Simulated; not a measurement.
Spin states of RuH, started linear. Each multiplicity (2, 4, 6) was relaxed separately from this start (or a copy with other small noise):

```xyz
2

Ru    -0.0374    -0.0050    -0.8950
H      0.0374     0.0050     0.8950
```

Charge 0. Energies are electronic, without zero-point terms. Only these multiplicities were tried. The multiplicity alone is fixed; the spatial state is the one that the search reached.

Results with PBE/def2-TZVP with def2 ECPs (unrestricted):

| state | ΔE (kcal/mol) | <S²> | point group | bonding | Hessian |
|---|---|---|---|---|---|
| doublet | 13.6 | 1.70 | C∞v | same bonds | minimum |
| quartet | 0.0 | 3.76 | C∞v | same bonds | minimum |
| sextet | 39.0 | 8.75 | C∞v | same bonds | minimum |

- doublet: Bond lengths (Å): Ru1–H2 1.578.
- quartet: Bonds (Å): Ru1–H2 1.585.
- sextet: Distances (Å): Ru1–H2 1.769.

Spin–orbit coupling is left out, which matters for heavy atoms.
doublet: <S²> is 1.70 against 0.75 for a pure state, so the energy is that of a mixture of spin states.
